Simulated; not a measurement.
Task: The bohrium ion Bh4+, configuration [Rn] 5f14 6d3 (the NIST ground configuration). All-electron calculation, Dirac Kohn-Sham, Slater X-alpha with alpha = 0.954, spin-unpolarised, spherical densities, point nucleus; open shells are shared between the two j in proportion to 2j + 1. Program: a radial shooting solver on a logarithmic mesh with Libxc functionals. Some entries of the table are withheld. Estimate them.

orbital  occ.  eigenvalue (eV)  r(max) (bohr)
1s1/2       2        -170715.1       0.005877
2s1/2       2              (1)        0.03754
2p1/2       2        -32989.82        0.02527
2p3/2       4        -24506.08        0.03644
3s1/2       2              (2)         0.1074
3p1/2       2        -8574.399        0.09835
3p3/2       4        -6539.120         0.1201
3d3/2       4              (3)        0.09107
3d5/2       6              (4)        0.09651
4s1/2       2        -2557.174         0.2378
4p1/2       2        -2331.067         0.2326
4p3/2       4        -1759.573         0.2728
4d3/2       4        -1419.982         0.2587
4d5/2       6        -1323.348         0.2693
4f5/2       6        -875.2579         0.2214
4f7/2       8        -847.1950         0.2259
5s1/2       2        -665.9481         0.4764
5p1/2       2        -568.6612         0.4832
5p3/2       4        -410.5524         0.5606
5d3/2       4        -272.2233         0.5836
5d5/2       6        -249.2635         0.6063
6s1/2       2        -147.1132         0.9650
6p1/2       2        -114.5640          1.024
5f5/2       6              (5)         0.6705
5f7/2       8              (6)         0.6841
6p3/2       4         -84.4828          1.220
6d3/2     1.2         -47.7267          1.480
6d5/2     1.8         -45.0321          1.552

Result: 
(1) 2s1/2 eigenvalue (eV): -34054.79
(2) 3s1/2 eigenvalue (eV): -9055.983
(3) 3d3/2 eigenvalue (eV): -5833.829
(4) 3d5/2 eigenvalue (eV): -5466.961
(5) 5f5/2 eigenvalue (eV): -89.4045
(6) 5f7/2 eigenvalue (eV): -85.0522

The run behind this took 0.32 s of wall time on one thread (processor not recorded).
